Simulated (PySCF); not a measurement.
NICS in isomers of C7H6F2.

NICS = −σ at a ghost point: NICS(0) at the centroid of the ring atoms, NICS(1) 1 Å to either side along the normal of their mean plane, zz for the tensor component along that normal. Level: GIAO PBE0/pcSseg-1 (PySCF, non-relativistic, gas phase) on the GFN2-xTB geometries, one conformer each. Atom numbers follow the mapped SMILES.

Problem. Order these rings by mean NICS(1)zz, lowest (most negative) first (ppm).
A. ring C3–C4–C5–C6–C8 in `[CH:1]#[C:2][C@@H:3]1[CH2:4][CH2:5][C:6]([F:7])=[C:8]1[F:9]`
B. ring C4–C5–C6–C7–C8–C9 in `[F:1][CH:2]([F:3])[c:4]1[cH:5][cH:6][cH:7][cH:8][cH:9]1`
C. ring C2–C3–C4–C7–C9 in `[F:1][C:2]1=[CH:3][C:4]2([CH2:5][CH2:6]2)[C:7]([F:8])=[CH:9]1`
D. ring C2–C3–C4–C5–C7–C8 in `[CH3:1][c:2]1[cH:3][cH:4][c:5]([F:6])[cH:7][c:8]1[F:9]`
E. ring C2–C3–C6–C7 in `[CH2:1]=[C:2]1[C:3]([CH2:4][F:5])=[CH:6]/[C:7]1=[CH:8]/[F:9]`
F. ring C3–C5–C6–C7 in `[CH:1]#[C:2][C@@:3]1([F:4])[CH2:5][CH:6]=[C:7]1[CH2:8][F:9]`

Solution. B (-29.3), D (-26.8), C (-9.0), A (-0.9), F (1.3), E (3.9).

```tsv
SMILES	ring	NICS(0)	NICS(1)	NICS(1)zz	HOMA	rms pucker (Å)	ring atoms with four or more neighbours
FC(F)c1ccccc1	6-membered carbocycle; formal bonds all aromatic	-8.8	-11.6	-29.3	1.00	0.00	0
Cc1ccc(F)cc1F	6-membered carbocycle; formal bonds all aromatic	-11.9	-11.4	-26.8	0.99	0.00	0
FC1=CC2(CC2)C(F)=C1	5-membered carbocycle; formal bonds 2 double, 3 single	-7.9	-5.0	-9.0	–	0.00	1
C#C[C@@H]1CCC(F)=C1F	5-membered carbocycle; formal bonds 1 double, 4 single	-8.2	-3.2	-0.9	–	0.10	3
C#C[C@@]1(F)CC=C1CF	4-membered carbocycle; formal bonds 1 double, 3 single	0.4	-2.4	1.3	–	0.01	2
C=C1C(CF)=C/C1=C/F	4-membered carbocycle; formal bonds 1 double, 3 single	2.8	-2.2	3.9	-0.76	0.00	0
```

NICS(0) gives another order. The isotropic NICS(1) gives the same order. HOMA uses Krygowski's 1993 parameters; it is left out where a ring has a four-coordinate atom, a triple bond, no multiple bond or a kind of bond without parameters. NICS(1) and NICS(1)zz are means over the two faces.

Timing: 6 timed runs behind this (PBE0/pcSseg-1 NMR shielding; inputs of 15 atoms) took 22 to 51 s of wall time each (median 42 s), on one thread of Intel Xeon at 2.7 GHz (where recorded). Some machines were shared with other jobs, which can slow a run.
